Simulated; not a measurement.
`C=CS[SiH2]N` + ethanol → `CCO[SiH2]N` + `C=CS`  (ligand exchange at the Si–S bond)

Program: an electronic-structure code. Geometries: PBE0-D4/def2-TZVP. ΔE: electronic, gas phase. CCSD(T)/CBS is the MP2 limit (def2-TZVPP, def2-QZVPP) plus CCSD(T) − MP2 in def2-TZVPP, frozen cores. This one scheme is used for every species. DFT in def2-TZVPP. Each species was taken in one conformer, which may not be the lowest.

CCSD(T)/CBS gives -0.44 eV.

Another level gave -0.48 eV. Which?
A. PBE0/def2-TZVPP
B. SCS-MP2/def2-TZVPP
C. PBE-D4/def2-TZVPP
D. r2SCAN/def2-TZVPP

B. SCS-MP2/def2-TZVPP -0.48, PBE-D4 -0.31, r2SCAN -0.42, PBE0 -0.36 eV.

Largest T1 diagnostic among the species: 0.012.

From PBE to PBE0 (25 % exact exchange), in def2-TZVPP and without D4, ΔE moves by −0.03 eV. In def2-TZVPP, CCSD(T) changes the Hartree–Fock value by +0.15 eV (the triples alone add +0.03 eV) and MP2 changes it by +0.18 eV. The D4 term adds +0.03 eV with B3LYP and +0.02 eV with PBE0; it sums over pairs of atoms, weighted by their polarisabilities, and B3LYP, whose exchange is more repulsive, gets the larger term.

B3LYP here is the variant with VWN-RPA as its local correlation; programs differ in this.

CCSD(T)/CBS has its own doubt, a few kJ/mol and more with outer-core shells, so smaller differences from it don't rank the levels.

Wall-clock times of runs on species here (7 to 14 atoms): PBE-D4/def2-TZVPP single point (4 runs), 0.7 to 3.5 s each on 2 to 4 threads; CCSD(T)/def2-QZVPP single point, 5.6 min on 4 threads. They ran on Arm Neoverse V1 or Intel Xeon Platinum 8488C (where recorded). Some hosts were shared, and the program was a development build.
